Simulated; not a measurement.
A set of 12 reactions (ligand exchange), with CCSD(T)/CBS values in kJ/mol:

| reaction | ΔE |
| --- | --- |
| `C[SiH](S)[GaH2]` + NH₃ → `C[SiH](N)S` + `[GaH3]` | -35.9 |
| `C[O][In]([SH])[Cl]` + H–F → `C[O][In]([F])[Cl]` + H₂S | 49.0 |
| `O[CH2][GaH][OH]` + HBr → `O[CH2][GaH][Br]` + H₂O | -81.4 |
| `[OH][Ga]([SiH3])[SH]` + H₂S → `[OH][Ga]([SH])[SH]` + SiH₄ | -62.9 |
| `[OH][GaH][SiH2][SeH]` + `N[SiH3]` → `[SiH3]N[SiH2][SeH]` + `[OH][GaH2]` | -45.7 |
| `CC1=CC(C)=[O+][Ga-]([F])([Cl])[O]1` + H–F → `CC1=CC(C)=[O+][Ga-]([F])([F])[O]1` + HCl | 34.1 |
| `C[CH](C)[Ge][OH]` + HCl → `C[CH](C)[Ge][Cl]` + H₂O | -47.8 |
| `CN([SiH3])CN` + `N[SiH2]O[SiH3]` → `[SiH3]N[SiH2]O[SiH3]` + `CNCN` | -11.2 |
| `BN(C=C)CC` + `COC(O)S` → `BSC(O)OC` + `C=CNCC` | 47.2 |
| `C[SiH](S)[GaH2]` + CH₃SH → `CS[SiH](C)S` + `[GaH3]` | -50.7 |
| `[CH3][Al]([CH3])[InH2]` + H₂Te → `[CH3][Al]([CH3])[TeH]` + `[InH3]` | -87.9 |
| `[Cl][Ti]([Cl])([Br])[Br]` + HCl → `[Cl][Ti]([Cl])([Cl])[Br]` + HBr | 5.7 |

Isolated molecules relaxed with PBE0-D4/def2-TZVP; ΔE leaves out vibrations. CCSD(T)/CBS is the MP2 limit (def2-TZVPP, def2-QZVPP) plus CCSD(T) − MP2 in def2-TZVPP, frozen cores. This one scheme is used for every species. DFT in def2-TZVPP. B3LYP here is the variant with VWN-RPA as its local correlation; programs differ in this. def2 core potentials past Kr. For Br, Ga, Ge, In, Se, Te, Ti outer-core shells are correlated without core-valence functions, which leaves a few kJ/mol of doubt a bond. Scalar relativity is left out up to krypton. Each species was taken in one conformer, which may not be the lowest. Close contacts that the SMILES don't draw, and that count in the energies: Ga···S 2.78 Å in `C[SiH](S)[GaH2]`.

Task: Give the mean, mean absolute and largest difference (level minus CCSD(T)/CBS, kJ/mol) for: r2SCAN-D4, PBE0-D4, B3LYP-D4, ωB97M-V, B2PLYP, PBE, r2SCAN, HF/def2-TZVPP, MP2/def2-TZVPP, SCS-MP2/def2-TZVPP, CCSD/def2-TZVPP, HF/def2-QZVPP, SCS-MP2/def2-QZVPP, MP2/CBS(def2). (An estimate is asked.)

Result: Computed: 
```tsv
level	mean	mean absolute	largest
r2SCAN-D4	-0.9	4.7	-15.2
PBE0-D4	1.1	5.0	-12.7
B3LYP-D4	-1.5	3.7	-7.4
ωB97M-V	-3.0	3.9	-9.6
B2PLYP	-1.9	4.4	-9.3
PBE	4.0	10.8	-20.2
r2SCAN	-0.9	5.1	-15.7
HF/def2-TZVPP	-12.8	12.8	-44.1
MP2/def2-TZVPP	-1.3	5.0	-9.1
SCS-MP2/def2-TZVPP	-2.7	5.5	-12.9
CCSD/def2-TZVPP	-1.1	3.4	-9.6
HF/def2-QZVPP	-13.6	13.6	-46.8
SCS-MP2/def2-QZVPP	-3.5	5.1	-13.3
MP2/CBS(def2)	-1.6	5.2	-8.5
```

The largest T1 diagnostic in the set is 0.023, for `[Cl][Ti]([Cl])([Cl])[Br]` (customary mark 0.02).

CCSD(T)/CBS is a level of theory with its own doubt, and the functionals carry their triple-zeta basis error, so these figures describe this set and don't rank the functionals.

Wall-clock times of runs on species here (2 to 17 atoms): PBE0-D4/def2-TZVPP single point (40 runs), 0.15 to 8.5 s each on 2 to 4 threads, plus one NVIDIA H100 GPU for 5 of the runs; B97M-V/def2-TZVPP single point (34 runs), 0.45 to 15 s each on 2 to 4 threads, plus one NVIDIA H100 GPU for 2 of the runs; MP2/def2-QZVPP single point (27 runs), 4.8 to 61 s each on 2 to 4 threads, plus one NVIDIA H100 GPU for 5 of the runs; PBE0-D4/def2-TZVP vibrational analysis (32 runs), 0.8 s to 5.8 min each on 2 to 4 threads. They ran on various AMD EPYC, Arm Neoverse and Intel Xeon processors (where recorded). Some hosts and some GPUs were shared, and the program was a development build.
